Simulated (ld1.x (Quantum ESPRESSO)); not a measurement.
# Building the ultrasoft potential for Bi (Z = 83) (PBE, scalar-relativistic).

Bi (Z = 83), ultrasoft, made with ld1.x (Quantum ESPRESSO) 7.5 (PBE, scalar-relativistic). Core [Xe] 4f14 5d10, reference 6s2 6p3. Waves: 6s (bound): rcut 1.45, rcutus 1.75 bohr; 6s channel at -0.7 Ry: rcut 1.45, rcutus 1.75 bohr; 6p (bound): rcut 1.90, rcutus 2.05 bohr; 6p channel at 0.05 Ry: rcut 1.90, rcutus 2.05 bohr. Local part: all-electron potential smoothed inside 1.95 bohr (lloc = -1). Core correction: Bessel-smoothed model core, default radius (core density twice the valence density). Augmentation charge: built from norm-conserving waves at rcut, not smoothed further.

All-electron outer shells of the reference configuration (PBE, scalar-relativistic, ld1.x):

```
shell  level (eV)  outermost node (bohr)  outermost maximum (bohr)
   5p      -95.86                   0.48                      0.86
   5d      -27.08                   0.51                      1.03
   6s      -14.48                   0.98                      1.88
   6p       -4.57                   1.14                      2.44
```

(1) Does the generator finish with these settings?

Answers

(1) No. ld1.x (Quantum ESPRESSO) 7.5 stopped with "run_pseudo: Errors in PS-KS equation": the pseudo-atom solver did not find the valence states with the expected number of nodes, which is the usual sign of a ghost state. Before that it printed "Warning: n=1, l=0 expected 0 nodes, found 1".

The run behind this lasted 0.63 s of wall time on one thread (processor not recorded).
